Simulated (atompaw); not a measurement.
**Pseudopotential generation for potassium: PAW (atompaw), LDA (PW92), scalar-relativistic.**

The input file (atompaw 4.2.0.5):

```
K 19
LDA-PW scalarrelativistic loggrid 1500 logderivrange -5 5 251
4 4 0 0 0 0
4 0 1
4 1 0
0 0 0
c
c
v
v
c
v
v
2
2.30 1.65 1.80 2.05
n
n
y
0.05
y
0.4
n
custom polynom vanderbiltortho gaussian
3 -0.5 troulliermartins
2.10
2.30
2.20
2.30
1.75
2.30
PWSCFOUT
UPFDX 0.0125d0 UPFXMIN -7.d0 UPFZMESH 19.d0
END
```

Command:

```bash
atompaw < K.input > K.log
```

Resulting log (summary file):

```
[... start of the log left out ...]
   Valence                  :     -109.79170935781730

 PAW parameters:
       lmax =            2
         rc =    2.3023308941319285
        irc =         1062
   rc_shape =    1.6515882801411144
    rc_vloc =    1.8055451307188428
    rc_core =    2.0554520868713939
   Vloc: Norm-conserving Troullier-Martins with l= 3;e=  -5.0000E-01
   Projector type: polynomial pseudization + Vanderbilt ortho.
   Gaussian compensation charge shape with gausstol =   1.0000E-04

 Number of basis functions     6
 No.   n  nodes  l      Energy         Cp coeff         Occ
  1    3    2    0   -0.2585814E+01  0.3581287E+01  0.2000000E+01
  2    4    3    0   -0.1784387E+00  0.7617260E+02  0.1000000E+01
  3    3    1    1   -0.1384634E+01  0.2644580E+01  0.6000000E+01
  4    4    2    1   -0.6161816E-01  0.1378505E+03  0.0000000E+00
  5  999    0    2    0.5000000E-01 -0.1876645E+02  0.0000000E+00
  6  999    1    2    0.4000000E+00 -0.8052747E+01  0.0000000E+00

 Eigenvalues of overlap operator (in the basis of projectors):
    1       -4.24095080E+00
    2        8.24304679E-01
    3        1.51727048E+00
    4        1.82149328E+02
    5        1.57272643E+03
    6        1.10866690E+04

The overlap operator has at least one negative eigenvalue!
It might be not positive definite...
Program is stopping.
This probably means that your projectors are too similar
or that your PAW basis is incomplete.
Advice: try to change your input parameters (f.i. : reference energies).
```

The run stopped because the overlap operator built from these waves and projectors is not positive definite.

The run took about 1.9 s on one core of a shared server CPU.
